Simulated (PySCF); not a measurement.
**Ionisation energy of Ds⁸¹⁺ by level of theory**

Ds⁸¹⁺ [Ar] 3d10 4s1 [4s1/2^1, M_J = 1/2] → Ds⁸²⁺ [Ar] 3d10, as a difference of total energies. All numbers are calculated (PySCF 2.14, the two-component X2C-1e Hamiltonian, in an uncontracted even-tempered set (15 s from 19 bohr⁻², ratio 2.8; 14 p from 25 bohr⁻², ratio 2.8; 8 d from 44 bohr⁻², ratio 2.8; 4 f from 94 bohr⁻², ratio 3)). Correlated levels: [Ne] frozen; the 60 highest virtual spinors dropped. "Screened" scales the spin-orbit matrix elements by Boettger's factors to mimic the two-electron term; Breit and QED terms are absent.

```csv
method,ionisation energy (eV)
GHF (spin-free),7708.8
GMP2 (spin-free),7710.3
GHF (screened spin-orbit),7703.7
GMP2 (screened spin-orbit),7705.3
```

Breit and QED terms and the two-electron picture change are absent.

For comparison: 7750 ± 160 eV (theoretical estimate listed by NIST; NIST Atomic Spectra Database, ionization energies).
